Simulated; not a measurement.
Reactions of `O=C([SiH3])BO`.

Calculated with an electronic-structure code (gas phase, PBE0-D4/def2-TZVP geometries, no zero-point term in ΔE). CCSD(T)/CBS adds triple-zeta CCSD(T) − MP2 to the extrapolated MP2 energy (def2 sets, frozen cores). This one scheme is used for every species. Functionals use def2-TZVPP. For Ge, Se outer-core shells are correlated without core-valence functions, which leaves a few kJ/mol of doubt a bond. Scalar relativity is left out up to krypton. Each species was taken in one conformer, which may not be the lowest.

| reaction | MP2/CBS(def2) (kJ/mol) | B2PLYP (kJ/mol) |
| --- | --- | --- |
| `O=C([SiH3])BO` + `CO[SiH2][SiH3]` → `OBO[SiH2][SiH3]` + `CC(=O)[SiH3]` | -230 | -222 |
| `O=C([SiH3])BO` + `CC(F)Cl` → `OBC(F)Cl` + `CC(=O)[SiH3]` | -12 | -14 |
| `O=C([SiH3])BO` + `C[NH][GeH2][F]` → `CNBO` + `O=[C]([SiH3])[GeH2][F]` | -75 | -82 |
| `O=C([SiH3])BO` + `C#[C][GeH3]` → `O[BH][GeH3]` + `C#CC(=O)[SiH3]` | 40 | 36 |
| `O=C([SiH3])BO` + H₂Se → `O=C([SiH3])[SeH]` + `BO` | -16 | -13 |
| `O=C([SiH3])BO` + `[SiH3]O[SiH3]` → `OB[SiH3]` + `O=C([SiH3])O[SiH3]` | 104 | 94 |

Problem. Give the CCSD(T)/CBS values in the same order. (Best estimate.)

Solution. Computed: -222, -11, -75, 40, -6, 98 kJ/mol.

Largest T1 diagnostic: 0.016, for `O=C([SiH3])BO`.

Wall times of runs on species here (3 to 12 atoms): PBE0-D4/def2-TZVPP single point (18 runs), 0.56 to 4.1 s each; PBE0-D4/def2-TZVP vibrational analysis (14 runs), 4.5 s to 3 min each. They ran on 2 to 4 threads of various AMD EPYC, Arm Neoverse and Intel Xeon processors (where recorded). Some hosts were shared, and the program was a development build.
